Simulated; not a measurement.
The numbers below are computed, except where a source is named.
Charge is removed step by step from the 5f down level of the einsteinium ion Es3+, starting from [Rn] 5f(up 7, down 3). Level of theory: scalar-relativistic Kohn-Sham, r2SCAN, spin-polarised, spherical densities, finite nucleus; meta-GGA in the generalised Kohn-Sham scheme; Fermi nuclear charge, rms radius 5.85 fm (estimated from 0.836 A^(1/3) + 0.57 fm) (a radial shooting solver on a logarithmic mesh with Libxc functionals).

removed (e) = 0: E - E(0) (eV) 0.000; eigenvalue (eV) -31.968; E minus straight line (eV) 0.000
removed (e) = 0.25: E - E(0) (eV) 8.480; eigenvalue (eV) -35.790; E minus straight line (eV) -1.469
removed (e) = 0.5: E - E(0) (eV) 17.926; eigenvalue (eV) -39.695; E minus straight line (eV) -1.972
removed (e) = 0.75: E - E(0) (eV) 28.358; eigenvalue (eV) -43.679; E minus straight line (eV) -1.489
removed (e) = 1: E - E(0) (eV) 39.796; eigenvalue (eV) -47.739; E minus straight line (eV) 0.000

Removing the whole electron costs 39.796 eV by Delta-SCF, against 31.968 eV from minus the eigenvalue at the starting occupation. Slater's transition state (half an electron removed) gives 39.695 eV. Integrating minus the eigenvalue over the occupation (Janak's theorem) gives 39.748 eV. In this scalar-relativistic scheme the density is built from large components alone, so the theorem holds only approximately. The mean slope of the eigenvalue, de/dn, is 15.8 eV per electron. Ionisation energy of Es3+ in the NIST Atomic Spectra Database: 38.8 eV (semi-empirical).

Beside tabulated values, note that scalar-relativistic runs lack spin-orbit coupling.

Run times: 5 timed runs behind this took 0.39 to 0.42 s of wall time each (median 0.42 s), on one thread (processor not recorded).
